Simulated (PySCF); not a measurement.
In2(mu-F)2(F)4 (F6In2), SMILES [F][In]([F])[F].[In]([F])([F])[F] (of the two monomers; the molecule is their bridged dimer), neutral, multiplicity 1. Atoms are numbered in the order given.

```xyz
8

In     0.0000     0.0000     1.6692
In     0.0000     0.0000    -1.6692
F     -1.3061     0.0000     0.0000
F      0.0000     1.7738     2.4476
F      0.0000    -1.7738     2.4476
F      1.3061     0.0000     0.0000
F      0.0000     1.7738    -2.4476
F      0.0000    -1.7738    -2.4476
```
Charge 0, spin multiplicity 1.

Geometry: B3LYP-D3(BJ)/def2-SVP. The isomer is the one that the SMILES or the coordinates give; other isomers of the formula were not compared. The def2 effective core potentials stand for the cores of In; spin–orbit coupling is left out.

These are PySCF with r2SCAN/def2-TZVP values and carry that method's errors.

ESP charges are fitted to the potential on shells at 1.4 to 2.0 van der Waals radii. Atomic charges (e):

```csv
atom,ESP fit,Mulliken,Löwdin
In1,1.32,?,0.54
In2,1.32,?,0.54
F3,-0.44,?,-0.12
F4,-0.44,?,-0.21
F5,-0.44,?,-0.21
F6,-0.44,?,-0.12
F7,-0.44,?,-0.21
F8,-0.44,?,-0.21
```

Problem. Fill in the missing entries. (Estimate from the structure and the level; the computed values follow.)

Solution. 
- In1, Mulliken: 1.36
- In2, Mulliken: 1.36
- F3, Mulliken: -0.49
- F4, Mulliken: -0.43
- F5, Mulliken: -0.43
- F6, Mulliken: -0.49
- F7, Mulliken: -0.43
- F8, Mulliken: -0.43
